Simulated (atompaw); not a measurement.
**Pseudopotential generation for Co (Z = 27): PAW (atompaw), PBE, scalar-relativistic.**

cobalt, PAW, made with atompaw 4.2.0.5 (PBE, scalar-relativistic). Core [Ne], reference 3s2 3p6 3d7 4s1.75 4p0.25. Waves: 3s (bound): rc 1.05 bohr; 4s (bound): rc 1.75 bohr; 3p (bound): rc 1.25 bohr; 4p (bound): rc 1.75 bohr; 3d (bound): rc 1.75 bohr; 3d channel at 0.05 Ry: rc 1.75 bohr. Local part: bessel scheme, radius 1.65 bohr. Core correction: smooth core density matched at 1.45 bohr. Augmentation charge: sinc compensation charge, radius 1.30 bohr; PAW radius 1.75 bohr; waves and projectors: custom rrkj vanderbiltortho.

All-electron outer shells of the reference configuration (PBE, scalar-relativistic, ld1.x):

```csv
shell,level (eV),outermost node (bohr),outermost maximum (bohr)
2s,-899.48,0.08,0.21
2p,-770.42,–,0.17
3s,-102.91,0.31,0.66
3p,-66.14,0.28,0.68
3d,-8.69,–,0.66
4s,-5.79,0.96,2.32
4p,-1.52,1.05,3.21
```

Results:

| Quantity | Value |
| --- | --- |
| Cutoffs needed | 55 Ry and 100 Ry (the cutoffs (Ry, on a coarse ladder) from which the occupation-weighted sum of valence levels, in a spherical-Bessel basis at the reference potential, stays within 10 and 1 mRy of its value at 400 Ry) |
| Ghost test | no extra level below or beside the all-electron valence levels (s, p, d, f tested) (spherical-Bessel basis up to 400 Ry, 20 bohr box) |
| Lowest eigenvalue of the overlap operator | 0.05 (s channel) |
| Overlap eigenvalues printed by atompaw (projector basis) | 0.0345, 0.0781, 0.777, 21, 42.1, 659 |
| Share of each valence orbital outside the PAW sphere | 3s 1 %, 4s 86 %, 3p 1 %, 4p 96 %, 3d 12 % |

Generation and tests took about 7.2 s on one core of a shared server CPU.
